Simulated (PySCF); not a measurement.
Field gradients from PBE0/pcSseg-1 densities (PySCF, non-relativistic) at GFN2-xTB geometries, isolated species, one conformer each; χzz is the principal value of largest magnitude, with Q(14N) = 0.02044 b, Q(17O) = −0.0256 b, Q(35Cl) = −0.0817 b. GFN2-xTB bond lengths can be off by several hundredths of an ångström, more for odd bonds, and the gradients follow them. The basis is small and wasn't made for field gradients, so the couplings can be 20 % off.

Problem. Rank these 14N sites by the size of the quadrupole coupling, smallest first.
A. The pyrrole-type nitrogen of `Clc1csc2cc[nH]c12`
B. N6 (pyridine-type nitrogen) in `[CH3:1][CH:2]([CH3:3])[CH2:4][n:5]1[n:6][n:7][cH:8][c:9]1[SiH3:10]`
C. N4 (pyridine-type nitrogen) in `[CH3:1][c:2]1[cH:3][n:4][n:5]([Si:6]([CH3:7])([CH3:8])[CH3:9])[n:10]1`
D. N10 (nitrile nitrogen) in `[CH3:1][N:2]1[CH2:3][CH2:4][Si@@:5]1([NH2:6])[CH2:7][CH2:8][C:9]#[N:10]`
E. N6 (pyrrole-type nitrogen) in `[CH3:1][CH2:2][c:3]1[n:4][cH:5][n:6]([SiH:7]([CH3:8])[CH3:9])[n:10]1`
F. The silicon-bound nitrogen of `CCC[Si@H](N)O[SiH3]`

Solution. E (2.702 MHz), A (3.637 MHz), F (4.358 MHz), D (4.571 MHz), B (4.974 MHz), C (5.243 MHz).

Problem. These 17O couplings (χzz in MHz, η) are listed in rising order: (-11.34, 0.53); (-9.709, 0.09); (-8.858, 0.14); (-6.465, 0.15); (10.19, 0.57). Assign them to: the carbonyl oxygen of `CCC(F)(F)C(=O)Cl`; the siloxane oxygen of `N#CC1=N[Si@@H](O[SiH3])C1`; O6 (ether oxygen) in `[CH3:1][O:2][SiH2:3]/[CH:4]=[C:5](/[O:6][CH3:7])[SiH2:8][Cl:9]`; O8 (oxygen bonded to 2 C) in `[CH3:1][C+:2]1[O:3][CH2:4][C@H:5]([CH2:6][Cl:7])[O:8]1`; O6 (silyl ether oxygen) in `[CH3:1][C@H:2]([Cl:3])/[C:4](=[CH:5]/[O:6][SiH3:7])[O:8][SiH3:9]`.

Solution. -11.34 MHz, η 0.53: O6 (ether oxygen) in `[CH3:1][O:2][SiH2:3]/[CH:4]=[C:5](/[O:6][CH3:7])[SiH2:8][Cl:9]`; -9.709 MHz, η 0.09: O6 (silyl ether oxygen) in `[CH3:1][C@H:2]([Cl:3])/[C:4](=[CH:5]/[O:6][SiH3:7])[O:8][SiH3:9]`; -8.858 MHz, η 0.14: O8 (oxygen bonded to 2 C) in `[CH3:1][C+:2]1[O:3][CH2:4][C@H:5]([CH2:6][Cl:7])[O:8]1`; -6.465 MHz, η 0.15: the siloxane oxygen of `N#CC1=N[Si@@H](O[SiH3])C1`; 10.19 MHz, η 0.57: the carbonyl oxygen of `CCC(F)(F)C(=O)Cl`.

Problem. Rank these 35Cl sites by the size of the quadrupole coupling, smallest first.
A. The chlorine bonded to C of `CCC(F)(F)C(=O)Cl`
B. The silicon-bound chlorine of `CO[SiH2]/C=C(/OC)[SiH2]Cl`
C. The alkyl chlorine of `C[C@H](Cl)/C(=C/O[SiH3])O[SiH3]`
D. The aryl chlorine of `Clc1csc2cc[nH]c12`
E. The alkyl chlorine of `ClCC#Cc1nccs1`

Solution. B (40.93 MHz), A (64.00 MHz), C (71.56 MHz), D (76.84 MHz), E (82.20 MHz).

All sites together:

```tsv
nucleus	site	Vzz (au)	η	χzz (MHz)
14N	the silicon-bound nitrogen of CCC[Si@H](N)O[SiH3]	-0.907	0.39	-4.358
14N	the pyrrole-type nitrogen of Clc1csc2cc[nH]c12	-0.757	0.08	-3.637
14N	N6 (pyridine-type nitrogen) in [CH3:1][CH:2]([CH3:3])[CH2:4][n:5]1[n:6][n:7][cH:8][c:9]1[SiH3:10]	-1.036	0.58	-4.974
14N	N4 (pyridine-type nitrogen) in [CH3:1][c:2]1[cH:3][n:4][n:5]([Si:6]([CH3:7])([CH3:8])[CH3:9])[n:10]1	-1.092	0.25	-5.243
14N	N10 (nitrile nitrogen) in [CH3:1][N:2]1[CH2:3][CH2:4][Si@@:5]1([NH2:6])[CH2:7][CH2:8][C:9]#[N:10]	-0.952	0.01	-4.571
14N	N6 (pyrrole-type nitrogen) in [CH3:1][CH2:2][c:3]1[n:4][cH:5][n:6]([SiH:7]([CH3:8])[CH3:9])[n:10]1	0.563	0.60	2.702
17O	the carbonyl oxygen of CCC(F)(F)C(=O)Cl	-1.693	0.57	10.19
17O	the siloxane oxygen of N#CC1=N[Si@@H](O[SiH3])C1	1.075	0.15	-6.465
17O	O6 (ether oxygen) in [CH3:1][O:2][SiH2:3]/[CH:4]=[C:5](/[O:6][CH3:7])[SiH2:8][Cl:9]	1.885	0.53	-11.34
17O	O8 (oxygen bonded to 2 C) in [CH3:1][C+:2]1[O:3][CH2:4][C@H:5]([CH2:6][Cl:7])[O:8]1	1.473	0.14	-8.858
17O	O6 (silyl ether oxygen) in [CH3:1][C@H:2]([Cl:3])/[C:4](=[CH:5]/[O:6][SiH3:7])[O:8][SiH3:9]	1.614	0.09	-9.709
35Cl	the silicon-bound chlorine of CO[SiH2]/C=C(/OC)[SiH2]Cl	2.132	0.14	-40.93
35Cl	the alkyl chlorine of ClCC#Cc1nccs1	4.282	0.02	-82.20
35Cl	the alkyl chlorine of C[C@H](Cl)/C(=C/O[SiH3])O[SiH3]	3.728	0.07	-71.56
35Cl	the chlorine bonded to C of CCC(F)(F)C(=O)Cl	3.334	0.32	-64.00
35Cl	the aryl chlorine of Clc1csc2cc[nH]c12	4.003	0.02	-76.84
```

Run times: 12 timed runs behind this (PBE0/pcSseg-1 NMR shielding; inputs of 13 to 23 atoms) took 17 s to 2.8 min of wall time each (median 49 s), on one thread of various AMD EPYC, Arm Neoverse and Intel Xeon processors (where recorded). Some hosts were shared, so the times are rough.
